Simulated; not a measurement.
C$_{6}$H$_{16}$Sn, SMILES `C[CH2][SnH]([CH2]C)[CH2]C`. Charge 0, multiplicity 1. Sn: def2 effective core potential. Geometry: relaxed with PBE0-D4/def2-TZVP. It is one conformer, not always the lowest.

```xyz
23

C    -1.018   -1.641   -2.470
C     0.262   -1.031   -1.917
Sn   -0.094    0.607   -0.560
C    -1.427   -0.066    0.998
C    -0.840   -1.217    1.803
C     1.744    1.274    0.351
C     1.531    2.316    1.440
H    -0.810   -2.473   -3.152
H    -1.658   -2.031   -1.673
H    -1.608   -0.907   -3.026
H     0.847   -1.781   -1.376
H     0.899   -0.663   -2.725
H    -0.814    1.915   -1.419
H    -2.371   -0.357    0.531
H    -1.650    0.789    1.643
H     0.099   -0.934    2.289
H    -0.626   -2.085    1.173
H    -1.522   -1.552    2.591
H     2.248    0.390    0.753
H     2.387    1.664   -0.442
H     1.041    3.213    1.049
H     0.902    1.933    2.249
H     2.477    2.634    1.889
```

(1) What is the dipole moment at B3LYP/def2-TZVPP? (Best estimate.)

(2) And with PBE, r2SCAN, ωB97M-V? (Best estimate.)

(3) Give the Mulliken charges with B3LYP, r2SCAN, PBE in def2-TZVPP. (Estimate.)

Answers

(1) The program gave: 0.69 D, with components (0.35, -0.51, 0.29) D in this frame, pointing from negative to positive charge.

(2) The program gave: PBE 0.71 D, r2SCAN 0.71 D, ωB97M-V 0.65 D.

(3) The calculation gave: 
```
atom  B3LYP  r2SCAN    PBE
  C1  -0.26   -0.14  -0.26
  C2  -0.42   -0.33  -0.40
 Sn3   0.89    0.76   0.80
  C4  -0.43   -0.35  -0.41
  C5  -0.26   -0.14  -0.27
  C6  -0.42   -0.33  -0.40
  C7  -0.26   -0.14  -0.26
  H8   0.08    0.04   0.08
  H9   0.08    0.04   0.08
 H10   0.09    0.05   0.09
 H11   0.09    0.07   0.09
 H12   0.09    0.07   0.10
 H13  -0.16   -0.15  -0.14
 H14   0.10    0.07   0.10
 H15   0.10    0.07   0.10
 H16   0.08    0.05   0.09
 H17   0.08    0.05   0.09
 H18   0.09    0.05   0.09
 H19   0.09    0.07   0.09
 H20   0.09    0.07   0.10
 H21   0.09    0.05   0.09
 H22   0.08    0.04   0.08
 H23   0.08    0.04   0.08
```

B3LYP here is the variant with VWN-RPA as its local correlation; programs differ in this.

Wall-clock times of runs on this molecule (23 atoms): PBE0-D4/def2-TZVPP single point, 4.3 s; wB97M-V/def2-TZVPP single point, 5.5 s; B97M-V/def2-TZVPP single point, 6 s; PBE0-D4/def2-TZVP relaxation, 14 s. They ran on one NVIDIA H100 GPU, with 4 threads of AMD EPYC 7R13. The hosts and some GPUs were shared, and the program was a development build.
